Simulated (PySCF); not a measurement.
# Unknowns

- shieldings: GIAO PBE0/pcSseg-1
- J couplings at B3LYP/pcJ-1 (spin–dipole term left out of most H,H and C,H couplings)
- geometry from GFN2-xTB
- code: PySCF 2.14
- no relativistic terms, rapidly exchanging positions averaged, isolated molecule, one conformer

References, each an isolated molecule treated in the same way: ¹H and ¹³C against TMS. Multiplet labels drop J under 1 Hz and among equivalent protons, and merge close values. Unscaled 3J(H,H) run several per cent high. Where no couplings were computed, multiplicities follow the n + 1 count of equivalent neighbours, and m marks all less simple cases (inequivalent or close neighbours, rings, F or P nearby). One-bond C–F couplings are unscaled and too large by tens of Hz. Shifts are as computed. Against solution values, carbons near 30 ppm lie about +3 ppm off and those near 130 ppm about +5 ppm. Of 1309 compounds with measured shifts, 239 miss one by over three times the rms of a fit or turn the order of signals round; such compounds aren't used in these exercises. OH and NH positions are gas-phase values without hydrogen bonding to other molecules.

Q: C5H6F2. ¹H NMR (300 MHz, computed): δ 6.14 (qt, J = 2.0, 1.0 Hz, 1H), 2.93 (m, 2H), 2.08 (tq, J = 3.9, 1.9 Hz, 3H). ¹³C{¹H} NMR (computed): δ 163.3 (t, J = 16.1 Hz), 137.5 (t, J = 25.0 Hz), 122.0 (t, J = 334.8 Hz), 51.3 (t, J = 23.0 Hz), 19.1. What is it?

A: SMILES CC1=CC(F)(F)C1. The formula gives 2 degrees of unsaturation (1 ring in the answer). 5 carbon signals for 5 carbons: no two carbons are equivalent. Carbon types of the structure: 2 × C, 1 × CH, 1 × CH2, 1 × CH3, which accounts for all hydrogens. δC 163.3: fully substituted alkene carbon; an sp2 carbon of a C=C bond. δC 137.5: alkene CH; the olefinic region. δC 122.0: allylic fully substituted sp3 carbon bonded to 2 F; 2 electronegative neighbours deshield it. δH 2.08: hydrogen on an allylic methyl carbon; allylic position.

This is the structure that produced the data.

Q: C5H7NOSi. ¹H NMR (300 MHz, computed): δ 9.05 (d, 1H), 7.92 (m, 1H), 7.65 (d, 1H), 7.43 (m, 1H), 5.45 (s, 2H), 3.13 (br s, 1H). ¹³C{¹H} NMR (computed): δ 168.6 (C), 155.3 (CH), 140.3 (CH), 134.9 (CH), 128.8 (CH). Give a structure.

A: SMILES c1cc([SiH2]O)ncc1. The formula gives 4 degrees of unsaturation (1 ring in the answer). 5 carbon signals for 5 carbons: no two carbons are equivalent. Carbon types of the structure: 1 × C, 4 × CH, leaving 3 H on heteroatoms. δC 168.6: substituted aromatic carbon next to a ring nitrogen. δC 155.3: aromatic CH next to a ring nitrogen; the adjacent pyridine-type nitrogen withdraws density from it. δC 140.3, 134.9, 128.8: aromatic CH. δH 9.05: hydrogen on an aromatic CH next to a ring nitrogen; ring current plus the neighbouring ring nitrogen.

This is the structure that produced the data.

Wall time of the runs: PBE0/pcSseg-1 NMR shielding (2 runs, 13 to 15 atoms), 15 to 56 s each; B3LYP/pcJ-1 indirect spin-spin coupling (13 atoms), 48 s. They ran on one thread of Arm Neoverse N1 or Arm Neoverse V1. The times give a sense of scale, and aren't a controlled comparison. The hosts were shared with other jobs, which can slow a run.
